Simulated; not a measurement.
Harmonic frequencies (cm⁻¹) at PBE0-D4/def2-TZVP from the program: 140, 304, 311, 373, 454, 460, 523, 575, 636, 660, 765, 813, 894, 950, 987, 1072, 1226, 1353, 1404, 2266, 2296, 3128, 3222, 3763.

Each molecule was computed in one conformer, which needn't be the lowest.

**Question.** Which molecule is it?
A. `C=C[SiH](O)Cl`
B. `ClC1C[SiH2]O1`
C. `O/C=[C](\S)[InH2]`
D. `OC1(Cl)C[SiH2]1`

**Answer.** D.

Wall times of runs on species here: PBE0-D4/def2-TZVP vibrational analysis (4 runs), 1.9 to 3.5 min each. They ran on 4 threads of various Arm Neoverse and Intel Xeon processors (where recorded). Some shared hosts; development build.
